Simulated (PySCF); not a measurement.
Compound: 2,2,2-trifluoroethyl acetate, C4H5F3O2.
SMILES with atom numbers: `[CH3:1][C:2](=[O:3])[O:4][CH2:5][C:6]([F:7])([F:8])[F:9]` (hydrogens: H10, H11, H12 on C1; H13, H14 on C5)

Torsions of this conformer, `[CH3:1][C:2](=[O:3])[O:4][CH2:5][C:6]([F:7])([F:8])[F:9]`: C1–C2–O4–C5 174°, C2–O4–C5–C6 -104°, O4–C5–C6–F7 -62°.

The closed-shell ground state was solved at several levels (PySCF, density fitting, gas phase, non-relativistic). Geometry: PBE0-D3(BJ)/def2-SVP, one conformer, isolated molecule.

| level | basis functions | HOMO (eV) | LUMO (eV) | gap (eV) | dipole (D) |
| --- | --- | --- | --- | --- | --- |
| PBE/pcSseg-1 | 178 | -6.78 | -1.18 | 5.60 | 2.14 |
| wB97X-D/def2-SVPD | 235 | -10.58 | 1.61 | 12.19 | 2.45 |
| B3LYP/pcJ-1 | 293 | -8.24 | -0.36 | 7.88 | 2.31 |

**Question.** Estimate the row for PBE0/pcSseg-1, a basis of 178 functions; the other rows only guide the guess.

**Answer.** HOMO -8.53 eV, LUMO -0.08 eV, gap 8.45 eV, dipole 2.31 D.

**Question.** Over all these levels, which gives the widest orbital gap and which the narrowest?

**Answer.** wB97X-D/def2-SVPD (range-separated hybrid) has the widest, 12.19 eV, and PBE/pcSseg-1 (GGA) the narrowest, 5.60 eV. Functional and basis both differ between the two, so the spread mixes both effects.

**Question.** How far do the dipole and the HOMO energy spread over the levels?

**Answer.** The dipole runs from 2.14 to 2.45 D (mean 2.30 D) and the HOMO from -10.58 to -6.78 eV.

Wall-clock times with 14 atoms in the input: PBE0/pcSseg-1 NMR shielding, 21 s; PBE/pcSseg-1 NMR shielding, 27 s; B3LYP/pcJ-1 indirect spin-spin coupling, 80 s; TDDFT wB97X-D/def2-SVPD, 2.9 min. They ran on one thread (processor not recorded). The times give a sense of scale, and aren't a controlled comparison.
